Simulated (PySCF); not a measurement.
The aim was a calculation of AlCl$_{3}$ (SMILES [Cl][Al]([Cl])[Cl]), singlet, at a GFN2-xTB geometry (such geometries of metal compounds can be far from the true shape) with CAMB3LYP/def2-SVP in PySCF.

Input for PySCF:
```python
from pyscf import gto, scf, dft

mol = gto.M(
    atom='''
Al    0.000072   -0.000033   -0.011684
Cl    0.011725    2.029809   -0.002627
Cl    1.751942   -1.025031    0.016586
Cl   -1.763722   -1.004752   -0.005024
''',
    basis='def2-svp',
    charge=0,
    spin=0,
    verbose=4,
)

mf = dft.RKS(mol)
mf.xc = 'camb3lyp'
mf.omega = 0.6236
mf.kernel()
```

What the program printed (banner, timings and long lists left out):

```
PySCF version 2.14.0

[INPUT] verbose = 4
[INPUT] num. atoms = 4
[INPUT] num. electrons = 64
[INPUT] charge = 0
[INPUT] spin (= nelec alpha-beta = 2S) = 0
[INPUT] symmetry False subgroup None
[INPUT] Mole.unit = angstrom
[INPUT] Symbol           X                Y                Z      unit          X                Y                Z       unit  Magmom
[INPUT]  1 Al     0.000072000000  -0.000033000000  -0.011684000000 AA    0.000136060281  -0.000062360962  -0.022079560039 Bohr   0.0
[INPUT]  2 Cl     0.011725000000   2.029809000000  -0.002627000000 AA    0.022157038811   3.835783095177  -0.004964310529 Bohr   0.0
[INPUT]  3 Cl     1.751942000000  -1.025031000000   0.016586000000 AA    3.310690566123  -1.937027859189   0.031342997502 Bohr   0.0
[INPUT]  4 Cl    -1.763722000000  -1.004752000000  -0.005024000000 AA   -3.332951539870  -1.898706103109  -0.009493984050 Bohr   0.0

nuclear repulsion = 303.334814367377
number of shells = 32
number of NR pGTOs = 144
number of NR cGTOs = 72
basis = def2-svp
ecp = {}

******** <class 'pyscf.dft.rks.RKS'> ********
method = RKS
initial guess = minao
damping factor = 0
level_shift factor = 0
DIIS = <class 'pyscf.scf.diis.CDIIS'>
diis_start_cycle = 1
diis_space = 8
diis_damp = 0
SCF conv_tol = 1e-09
SCF conv_tol_grad = None
SCF max_cycles = 50
direct_scf = True
direct_scf_tol = 1e-13
XC library pyscf.dft.libxc version 7.1.2
    S. Lehtola, C. Steigemann, M. J. T. Oliveira, and M. A. L. Marques,  SoftwareX 7, 1–5 (2018)
XC functionals = camb3lyp
    T. Yanai, D. P. Tew, and N. C. Handy,  Chem. Phys. Lett. 393, 51 (2004)
radial grids:
    Treutler-Ahlrichs [JCP 102, 346 (1995); DOI:10.1063/1.469408] (M4) radial grids

becke partition: Becke, JCP 88, 2547 (1988); DOI:10.1063/1.454033
pruning grids: <function nwchem_prune>
grids dens level: 3
symmetrized grids: False
atomic radii adjust function: <function treutler_atomic_radii_adjust>
small_rho_cutoff = 0
Set gradient conv threshold to 3.16228e-05
Initial guess from minao.
tot grids = 75824
init E= -1622.98769282806
  HOMO = -0.42928407787698  LUMO = -0.0466651044319935  gap/eV = 10.41159
cycle= 1 E= -1622.64704416703  delta_E= 0.341  |g|= 0.398  |ddm|=  2.2
  HOMO = -0.390942512800655  LUMO = -0.016820300965547  gap/eV = 10.18038
cycle= 2 E= -1622.67065716546  delta_E= -0.0236  |g|= 0.307  |ddm|= 0.907
  HOMO = -0.407227211820445  LUMO = 0.0122333229093714  gap/eV = 11.41410
cycle= 3 E= -1622.69710951608  delta_E= -0.0265  |g|= 0.0144  |ddm|= 0.409
  HOMO = -0.408566062120886  LUMO = 0.0117432562640924  gap/eV = 11.43720
cycle= 4 E= -1622.69721055656  delta_E= -0.000101  |g|= 0.00441  |ddm|= 0.0265
  HOMO = -0.407704453186764  LUMO = 0.0123820141584541  gap/eV = 11.43114
cycle= 5 E= -1622.69721703053  delta_E= -6.47e-06  |g|= 0.000807  |ddm|= 0.00747
  HOMO = -0.407829376157385  LUMO = 0.0121860509209237  gap/eV = 11.42920
cycle= 6 E= -1622.69721732565  delta_E= -2.95e-07  |g|= 7.97e-05  |ddm|= 0.00135
  HOMO = -0.4078341350097  LUMO = 0.0121827347541608  gap/eV = 11.42924
cycle= 7 E= -1622.69721733108  delta_E= -5.43e-09  |g|= 1.81e-05  |ddm|= 0.000199
  HOMO = -0.407836185351688  LUMO = 0.0121843145531797  gap/eV = 11.42934
cycle= 8 E= -1622.69721733128  delta_E= -2.08e-10  |g|= 1.82e-06  |ddm|= 3.98e-05
  HOMO = -0.407836081980692  LUMO = 0.0121843920946401  gap/eV = 11.42934
Extra cycle  E= -1622.69721733129  delta_E= -9.78e-12  |g|= 5.61e-07  |ddm|= 4.37e-06
converged SCF energy = -1622.69721733129
```

Question: What went wrong, and how is it mended?

Answer: Omega was given in inverse ångström, but PySCF reads inverse bohr. The run ends without an error, but with the wrong result: -1622.69722 Eh against -1622.77000 Eh for the correct input (45.67 kcal/mol). Mend: drop the line or give bohr^-1.
```diff
 mf.xc = 'camb3lyp'
-mf.omega = 0.6236
 mf.kernel()
```
